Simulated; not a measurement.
Problem. The mean radii <r> (bohr) of the occupied orbitals of an atom or ion are listed with their occupations. Calculated with a radial shooting solver on a logarithmic mesh with Libxc functionals: scalar-relativistic Kohn-Sham, r2SCAN, spin-polarised, spherical densities, finite nucleus; meta-GGA in the generalised Kohn-Sham scheme; Fermi nuclear charge, rms radius of each element as measured or else 0.836 A^(1/3) + 0.57 fm.

orbital  occ.       <r>
1s down     1  0.009298
1s up       1  0.009298
2s up       1   0.03909
2s down     1   0.03909
2p up       3   0.04012
2p down     3   0.04012
3s up       1    0.1025
3s down     1    0.1025
3p up       3    0.1131
3p down     3    0.1131
3d up       5    0.1048
3d down     5    0.1048
4s up       1    0.2185
4s down     1    0.2185
4p up       3    0.2475
4p down     3    0.2475
4d up       5    0.2560
4d down     5    0.2560
4f up       7    0.2424
4f down     7    0.2424
5s up       1    0.4303
5s down     1    0.4301
5p up       3    0.4999
5p down     3    0.4998
5d up       5    0.5600
5d down     5    0.5601
6s up       1    0.8566
6s down     1    0.8579
5f up       7    0.6477
5f down     6    0.6484
6p up       3     1.057
6p down     3     1.059
6d up       5     1.346
6d down     5     1.348

Name the element and its charge. Open shells, if any, are filled with parallel spins first.

Solution. Z = 115, moscovium, charge +6: Mc6+ in [Rn] 5f13 6d10. The 1s radius gives Z: for a bare nucleus <r> = (2 gamma + 1)/(2Z) with gamma = sqrt(1 - (Z/c)^2), 0.009077 bohr for Z = 115, and screening makes it slightly larger (0.009298 here). The occupations add up to 109, and the charge is Z minus that.

Timing: the calculation behind this needed 0.23 s (wall time) on one thread (processor not recorded).
